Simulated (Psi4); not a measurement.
Intended: C6H4Cl (SMILES Clc1[c]cccc1), doublet, at a GFN2-xTB geometry, MP2/STO-3G (Psi4).

Input for Psi4:
```
memory 2 GB

molecule {
0 2
Cl    2.17707795   -0.59186066   -0.07287603
C     0.50023639   -0.17243290   -0.01705588
C    -0.48883787   -1.11094394    0.00575257
C    -1.81874951   -0.82869910    0.04959381
C    -2.19414529    0.51478800    0.07275027
C    -1.21960146    1.49667423    0.05076455
C     0.12400632    1.17097695    0.00612591
H    -2.56464478   -1.60823364    0.06618220
H    -3.24135024    0.77563744    0.10760126
H    -1.50829135    2.53741607    0.06863703
H     0.88650967    1.93463183   -0.01111536
symmetry d2h
}

set {
  basis sto-3g
  reference uhf
}

energy('mp2')
print_variables()
```

What the program printed (banner, timings and long lists left out):

```
Traceback (most recent call last):
  File "psi4", line 375, in <module>
  File "<string>", line 15, in <module>
  File "site-packages/psi4/driver/molutil.py", line 288, in geometry

RuntimeError:
Fatal Error: User specified point group (D2h) is not a subgroup of the highest detected point group (C1). If this is because the symmetry increased, try to start the calculation again from the last geometry, after checking any symmetry-dependent input, such as DOCC.
The most recent 5 function calls were:

psi::PsiException::PsiException(std::__cxx11::basic_string<char, std::char_traits<char>, std::allocator<char> >, char const*, int)
psi::Molecule::update_geometry()

Printing out the relevant lines from the Psithon --> Python processed input file:
    from psi4.driver.wrapper_database import database, db, DB_RGT, DB_RXN
    from psi4.driver.wrapper_autofrag import auto_fragments
    psi4_io = core.IOManager.shared_object()
    core.set_memory_bytes(2000000000)

--> geometry("""
    0 2
    Cl    2.17707795   -0.59186066   -0.07287603
    C     0.50023639   -0.17243290   -0.01705588
    C    -0.48883787   -1.11094394    0.00575257
    C    -1.81874951   -0.82869910    0.04959381

!----------------------------------------------------------------------------------!
!                                                                                  !
! Fatal Error: User specified point group (D2h) is not a subgroup of the highest   !
!     detected point group (C1). If this is because the symmetry increased, try to !
!     start the calculation again from the last geometry, after checking any       !
!     symmetry-dependent input, such as DOCC.                                      !
! The most recent 5 function calls were:                                           !
! psi::PsiException::PsiException(std::__cxx11::basic_string<char,                 !
!     std::char_traits<char>, std::allocator<char> >, char const*, int)            !
! psi::Molecule::update_geometry()                                                 !
!                                                                                  !
!----------------------------------------------------------------------------------!
```

**Question.** What went wrong, and how is it mended?

**Answer.** A point group was forced that the molecule lacks. The program stops before any SCF cycle: `Fatal Error: User specified point group (D2h) is not a subgroup of the highest`. Mend: drop the line.
```diff
-symmetry d2h
 }
```
The mended run converges to -681.56940 Eh.
